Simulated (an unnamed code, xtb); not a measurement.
## C2H5BO2: 8 structures ranked

8 gas-phase structures of C2H5BO2, from a drawn sample of its isomers (lower ones may exist). Each was relaxed with GFN2-xTB; where two conformers were screened, the lower at r2SCAN-D4/def2-SVP is listed:

A. `O=CCBO`, a singlet
B. `C=COBO`, a singlet
C. `CBOC=O`, a singlet
D. `OB1CCO1`, a singlet
E. `C=CB(O)O`, a singlet
F. `BOC(C)=O`, a singlet
G. `CB1OCO1`, a singlet
H. `C[C@H]1OB1O`, a singlet

Task: Estimate their order in r2SCAN-D4/def2-SVP energy at these geometries, lowest first.

Result: Calculated order at r2SCAN-D4/def2-SVP: E (0.000), D (0.240), G (0.455), B (0.561), H (1.048), C (1.232), A (1.242), F (1.456) eV. Less than 1 kcal/mol parts C and A, so the order within that pair means little.

Energies above the lowest of each column, in eV; the last columns are at PBE0-D4/def2-SVP geometries and were run for some of them only (a dash: not run or not comparable):

```json
{"structure": "E", "GFN2-xTB": "0.454", "HF/STO-3G": "1.149", "r2SCAN-D4/def2-SVP": "0.000", "PBE0-D4/def2-SVP": "0.000", "CCSD(T)/def2-SVP + ΔMP2/def2-TZVPP": "0.000"}
{"structure": "D", "GFN2-xTB": "0.147", "HF/STO-3G": "0.102", "r2SCAN-D4/def2-SVP": "0.240", "PBE0-D4/def2-SVP": "0.122", "CCSD(T)/def2-SVP + ΔMP2/def2-TZVPP": "0.433"}
{"structure": "G", "GFN2-xTB": "0.208", "HF/STO-3G": "0.000", "r2SCAN-D4/def2-SVP": "0.455", "PBE0-D4/def2-SVP": "0.363", "CCSD(T)/def2-SVP + ΔMP2/def2-TZVPP": "0.671"}
{"structure": "B", "GFN2-xTB": "0.000", "HF/STO-3G": "1.163", "r2SCAN-D4/def2-SVP": "0.561", "PBE0-D4/def2-SVP": "0.557", "CCSD(T)/def2-SVP + ΔMP2/def2-TZVPP": "0.699"}
{"structure": "H", "GFN2-xTB": "0.724", "HF/STO-3G": "1.408", "r2SCAN-D4/def2-SVP": "1.048", "PBE0-D4/def2-SVP": "–", "CCSD(T)/def2-SVP + ΔMP2/def2-TZVPP": "–"}
{"structure": "C", "GFN2-xTB": "0.800", "HF/STO-3G": "1.647", "r2SCAN-D4/def2-SVP": "1.232", "PBE0-D4/def2-SVP": "–", "CCSD(T)/def2-SVP + ΔMP2/def2-TZVPP": "–"}
{"structure": "A", "GFN2-xTB": "0.960", "HF/STO-3G": "2.064", "r2SCAN-D4/def2-SVP": "1.242", "PBE0-D4/def2-SVP": "–", "CCSD(T)/def2-SVP + ΔMP2/def2-TZVPP": "–"}
{"structure": "F", "GFN2-xTB": "0.312", "HF/STO-3G": "1.711", "r2SCAN-D4/def2-SVP": "1.456", "PBE0-D4/def2-SVP": "1.433", "CCSD(T)/def2-SVP + ΔMP2/def2-TZVPP": "1.670"}
```

CCSD(T)/def2-SVP + ΔMP2/def2-TZVPP puts E lowest of those it was run on; GFN2-xTB picks B, HF/STO-3G picks G. Flexible structures stand in one conformer each, not always the lowest. Frequencies (PBE0-D4/def2-SVP) were run for B, D, E, F, G alone. The ΔMP2 step shifts differences by up to 0.204 eV, which makes them less sure. ΔMP2 is the change of the MP2 energy from the smaller to the larger basis.

Over these structures GFN2-xTB departs from r2SCAN-D4/def2-SVP by 0.288 eV on average once a common shift is removed. The r2SCAN-D4/def2-SVP energy: about 1.6 s on a shared host (unnamed code).

Hardware used for the timed runs behind this: 2 threads of Arm Neoverse V1. The machines were shared with other jobs. The unnamed code was a development build.
